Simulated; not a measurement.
A set of 12 reactions (carbene extrusion), with CCSD(T)/CBS values in kJ/mol:

| reaction | ΔE |
| --- | --- |
| `C/C=C1/C[Se]1` → `C=C1C[Se]1` + `[CH2]` (triplet) | 449.5 |
| `C[S][SnH2][CH3]` → `C[S][SnH3]` + `[CH2]` (triplet) | 470.7 |
| `CN[SiH](C)N` → `[CH2]` (triplet) + `C[SiH](N)N` | 394.9 |
| `FC(F)(Cl)C(F)(Cl)Cl` → `FC(Cl)(Cl)Cl` + `F[C]F` | 252.4 |
| `C[SiH2]NC=S` → `[SiH3]NC=S` + `[CH2]` (triplet) | 493.0 |
| `CNB(F)F` → `[CH2]` (triplet) + `NB(F)F` | 400.8 |
| `C[B](C)[AlH2]` → `C[BH][AlH2]` + `[CH2]` (triplet) | 481.8 |
| `[SiH3]CI` → `[CH2]` (triplet) + `[SiH3]I` | 348.1 |
| `C=CC(=C)CF` → `C=CC(=C)F` + `[CH2]` (triplet) | 426.7 |
| `BC(O)[SiH2]C` → `[CH2]` (triplet) + `BC(O)[SiH3]` | 481.3 |
| `F[CH2][InH][F]` → `[CH]F` + `[F][InH2]` | 366.0 |
| `NC#CCO` → `[CH2]` (triplet) + `NC#CO` | 472.5 |

Gas-phase electronic energies from the program, PBE0-D4/def2-TZVP geometries. CBS: MP2 limit from def2 TZ/QZ plus the TZ coupled-cluster correction, frozen cores. This one scheme is used for every species. Functionals use def2-TZVPP. B3LYP here is the variant with VWN-RPA as its local correlation; programs differ in this. Triplets are unrestricted, without spin–orbit coupling. Elements past krypton have def2 core potentials. For I, In, Se, Sn outer-core shells are correlated without core-valence functions, which leaves a few kJ/mol of doubt a bond. Scalar relativity is left out up to krypton. Each species was taken in one conformer, which may not be the lowest.

Problem. Give the mean, mean absolute and largest difference (level minus CCSD(T)/CBS, kJ/mol) for: PBE0-D4, B3LYP-D4, ωB97M-V, B2PLYP, PBE, r2SCAN, PBE0, MP2/def2-TZVPP, SCS-MP2/def2-TZVPP, CCSD/def2-TZVPP, CCSD(T)/def2-TZVPP, HF/def2-QZVPP, MP2/def2-QZVPP, SCS-MP2/def2-QZVPP. (Best estimate.)

Solution. The program gave:
```tsv
level	mean	mean absolute	largest
PBE0-D4	-0.5	6.8	20.1
B3LYP-D4	-7.5	7.5	-14.5
ωB97M-V	0.1	3.3	-6.7
B2PLYP	-10.3	10.3	-15.1
PBE	-1.5	5.2	12.5
r2SCAN	-19.1	24.3	-32.9
PBE0	-6.6	10.6	-16.7
MP2/def2-TZVPP	4.6	4.7	21.1
SCS-MP2/def2-TZVPP	1.6	2.2	3.7
CCSD/def2-TZVPP	-21.1	21.1	-27.9
CCSD(T)/def2-TZVPP	-10.9	10.9	-15.5
HF/def2-QZVPP	-134.1	134.1	-161.4
MP2/def2-QZVPP	10.9	10.9	26.0
SCS-MP2/def2-QZVPP	8.8	8.8	11.7
```

The largest T1 diagnostic in the set is 0.018, for `[CH]F` (customary mark 0.02).

CCSD(T)/CBS is a level of theory with its own doubt, and the functionals carry their triple-zeta basis error, so these figures describe this set and don't rank the functionals.

Wall-clock times of runs on species here (3 to 15 atoms): PBE0-D4/def2-TZVPP single point (27 runs), 0.5 to 4.9 s each on 2 to 4 threads, plus one NVIDIA H100 GPU for one of the runs; wB97M-V/def2-TZVPP single point (27 runs), 1.6 to 19 s each on 2 to 4 threads, plus one NVIDIA H100 GPU for one of the runs; PBE0-D4/def2-TZVP relaxation (27 runs), 2.4 s to 2.1 min each on 2 to 4 threads, plus one NVIDIA H100 GPU for one of the runs; CCSD(T)/def2-TZVPP single point (27 runs), 1 s to 14 min each on 2 to 4 threads, plus one NVIDIA H100 GPU for one of the runs. They ran on various AMD EPYC, Arm Neoverse and Intel Xeon processors (where recorded). Some hosts and some GPUs were shared with other jobs. The program was a development build.
